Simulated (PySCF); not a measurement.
Compound: C₅H₇N₃.
Bonds: C1–N2 (aromatic), N2–N3 (aromatic), N3–N4 (aromatic), N4–C5 (aromatic), C5–C6, C6–C7, C7–C8, C1–C5 (aromatic), C6–C8. Hydrogens: H9 on C1; H10 on N3; H11 on C6; H12, H13 on C7; H14, H15 on C8.

The same species was optimised twice, with GFN2-xTB and with PBE0-D3(BJ)/def2-SVP (PySCF), and the same property calculations (PySCF, gas phase) were run on both structures.

```tsv
coordinate	GFN2-xTB	PBE0-D3(BJ)/def2-SVP	change
C5–C6 (Å)	1.462	1.473	+0.011
C1–N2 (Å)	1.321	1.329	+0.008
N4–C5 (Å)	1.330	1.333	+0.003
N2–N3 (Å)	1.312	1.309	-0.003
C1–C5 (Å)	1.409	1.412	+0.003
C6–C7 (Å)	1.507	1.509	+0.002
C7–C8 (Å)	1.491	1.492	+0.001
C6–C8 (Å)	1.506	1.506	0.000
N3–N4 (Å)	1.315	1.315	0.000
N2–N3–N4 (°)	115.4	116.8	+1.4
N4–C5–C6 (°)	124.1	122.9	-1.2
C1–N2–N3 (°)	104.3	103.3	-1.0
C1–C5–C6 (°)	128.7	129.7	+1.0
N3–N4–C5 (°)	104.6	103.8	-0.8
C5–C6–C7 (°)	119.1	119.7	+0.6
C5–C6–C8 (°)	119.5	119.8	+0.3
N2–C1–C5 (°)	108.4	108.7	+0.3
N4–C5–C6–C7 (°)	-36	-41	-5
```

Rotational constants: A = 6271, B = 1445, C = 1293 MHz (GFN2-xTB) against A = 6261, B = 1434, C = 1284 MHz (PBE0-D3(BJ)/def2-SVP). Atoms that the bonding makes alike are paired by their places after alignment.

On the GFN2-xTB structure: lowest singlet, TDDFT (eV) 6.31 [wB97X-D/def2-SVPD]; lowest triplet, Tamm–Dancoff (eV) 4.70 [wB97X-D/def2-SVPD]; isotropic polarisability (au) 74.2 [wB97X-D/def2-SVPD]; HOMO (eV) -8.95 [wB97X-D/def2-SVPD]; LUMO (eV) 1.63 [wB97X-D/def2-SVPD]; dipole (D) 0.76 [wB97X-D/def2-SVPD]; HOMO (eV) -7.13 [PBE0/pcSseg-1]; LUMO (eV) -0.06 [PBE0/pcSseg-1]; dipole (D) 0.67 [PBE0/pcSseg-1]; GIAO shielding of C1 (ppm) 49.5 [PBE0/pcSseg-1]; GIAO shielding of N2 (ppm) -96.2 [PBE0/pcSseg-1]; GIAO shielding of N3 (ppm) 8.9 [PBE0/pcSseg-1]; GIAO shielding of N4 (ppm) -77.5 [PBE0/pcSseg-1]; GIAO shielding of C5 (ppm) 30.3 [PBE0/pcSseg-1]; GIAO shielding of C6 (ppm) 176.9 [PBE0/pcSseg-1]; GIAO shielding of C7/C8 (mean) (ppm) 173.1 [PBE0/pcSseg-1].

What do these properties become on the PBE0-D3(BJ)/def2-SVP structure?

| property | level | on GFN2-xTB | on PBE0-D3(BJ)/def2-SVP | change |
| --- | --- | --- | --- | --- |
| lowest singlet, TDDFT (eV) | wB97X-D/def2-SVPD | 6.31 | 6.30 | -0.01 |
| lowest triplet, Tamm–Dancoff (eV) | wB97X-D/def2-SVPD | 4.70 | 4.71 | +0.01 |
| isotropic polarisability (au) | wB97X-D/def2-SVPD | 74.2 | 75.0 | +0.8 |
| HOMO (eV) | wB97X-D/def2-SVPD | -8.95 | -8.97 | -0.02 |
| LUMO (eV) | wB97X-D/def2-SVPD | 1.63 | 1.60 | -0.03 |
| dipole (D) | wB97X-D/def2-SVPD | 0.76 | 0.72 | -0.04 |
| energy, GFN2-xTB geometry as zero (kcal/mol) | wB97X-D/def2-SVPD | 0.0 | -0.6 | -0.6 |
| HOMO (eV) | PBE0/pcSseg-1 | -7.13 | -7.14 | -0.01 |
| LUMO (eV) | PBE0/pcSseg-1 | -0.06 | -0.09 | -0.03 |
| dipole (D) | PBE0/pcSseg-1 | 0.67 | 0.64 | -0.03 |
| energy, GFN2-xTB geometry as zero (kcal/mol) | PBE0/pcSseg-1 | 0.0 | -0.5 | -0.5 |
| GIAO shielding of C1 (ppm) | PBE0/pcSseg-1 | 49.5 | 48.0 | -1.5 |
| GIAO shielding of N2 (ppm) | PBE0/pcSseg-1 | -96.2 | -94.7 | +1.5 |
| GIAO shielding of N3 (ppm) | PBE0/pcSseg-1 | 8.9 | 7.6 | -1.3 |
| GIAO shielding of N4 (ppm) | PBE0/pcSseg-1 | -77.5 | -77.1 | +0.4 |
| GIAO shielding of C5 (ppm) | PBE0/pcSseg-1 | 30.3 | 29.5 | -0.8 |
| GIAO shielding of C6 (ppm) | PBE0/pcSseg-1 | 176.9 | 175.5 | -1.4 |
| GIAO shielding of C7/C8 (mean) (ppm) | PBE0/pcSseg-1 | 173.1 | 171.4 | -1.7 |

The heavy atoms differ by 0.035 Å rms after alignment (one structure mirrored). Among bonds between heavy atoms C5–C6 changes most (+0.011 Å). Changes are differences of the printed values. Neither structure is proved a minimum here.

Shape of the structure used: `[cH:1]1[n:2][nH:3][n:4][c:5]1[CH:6]1[CH2:7][CH2:8]1`: N4–C5–C6–C7 -41°.

The pairwise dispersion term of wB97X-D wasn't added to the energies; at a given geometry it leaves orbitals and properties as they are.

Wall-clock times with 15 atoms in the input: PBE0/pcSseg-1 NMR shielding (2 runs), 21 to 37 s each; PBE0-D3(BJ)/def2-SVP geometry optimisation, 60 s; TDDFT wB97X-D/def2-SVPD (2 runs), 50 s to 1.9 min each. They ran on one thread of various Arm Neoverse and Intel Xeon processors. Each time covers all that its run computed. The hosts were shared with other jobs, which can slow a run.
